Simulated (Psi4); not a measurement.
Br$_{5}$Ta, triplet, geometry from GFN2-xTB (such geometries of metal compounds can be far from the true shape) (an excited state: Ta(V) is d0, and the ground state is a closed-shell singlet) (core potentials on Ta).

Psi4 was given this input:
```
memory 2 GB

molecule mol {
0 3
  Ta    0.000000   -0.000000   -0.000000
  Br    1.881530   -0.559691    1.744052
  Br   -1.881530    0.559691   -1.744052
  Br    0.405861    2.422692    0.339622
  Br    1.253293   -1.234048   -1.748109
  Br   -1.659154   -1.188644    1.408487
}

set basis def2-svp
set reference uks

energy('hse06')
print_variables()
```

Task: Give the dipole moment at the level HSE06/def2-SVP in Psi4.

Result: 0.48 D

Task: What is the computed number of basis functions (HSE06/def2-SVP)?

Result: 192

Task: Estimate the total energy that HSE06/def2-SVP returns for this input.

Result: -12924.839399 Ha

Task: What is the computed nuclear repulsion energy (HSE06/def2-SVP)?

Result: 2127.7680 Eh

Task: What is the computed <S^2> (HSE06/def2-SVP)?

Result: 2.007

These values belong to the state on which the SCF converged, which isn't shown to be the lowest triplet. The nuclei form a trigonal bipyramid, whose singlet ground state would have no dipole; the dipole here comes from the triplet's uneven electron density.
